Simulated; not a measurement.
`CC[NH][AlH2]`. The species carries charge 0 and has multiplicity 1.

Z-matrix (Å, degrees):
```
C
C 1 1.519
H 1 1.093 2 111.1
H 1 1.093 2 110.7 3 -120.6
H 1 1.094 2 110.8 3 119.8
N 2 1.449 1 113.2 3 -179.6
H 2 1.099 1 109.2 3 -55.9
H 2 1.095 1 109.4 3 59.7
Al 6 1.768 2 128.5 1 -117.0
H 6 1.011 2 111.7 1 61.4
H 9 1.584 6 117.4 2 -0.8
H 9 1.584 6 117.7 2 179.3
```

Task: List the harmonic frequencies (cm⁻¹, unscaled) at PBE0-D4/def2-TZVP. (An estimate is asked.)

Result: the program gave: 82, 186, 228, 282, 404, 531, 571, 595, 716, 777, 812, 945, 1083, 1117, 1171, 1289, 1369, 1399, 1424, 1481, 1483, 1503, 1929, 1936, 3003, 3040, 3062, 3114, 3124, 3585.

Task: Is this a minimum?

Result: Yes, all 30 modes are real.

Task: Give the ideal-gas thermochemistry at 298.15 K and 1 bar (rigid rotor, harmonic oscillator; point group C1, symmetry number 1).

Result: Zero-point energy 252.7 kJ/mol; H(298) − E = 272.0 kJ/mol; entropy 323.7 J/(mol·K), of which translation 162.4, rotation 106.3, vibration 55.0; G(298) − E = 175.5 kJ/mol. Modes under 100 cm⁻¹ are hindered rotations or soft bends, so the harmonic entropy is rough.

Wall-clock times of runs on this molecule (12 atoms): PBE0-D4/def2-TZVP relaxation, 39 s; PBE0-D4/def2-TZVP vibrational analysis, 3.7 min. They ran on 2 threads of Arm Neoverse V1. The hosts were shared, and the program was a development build.
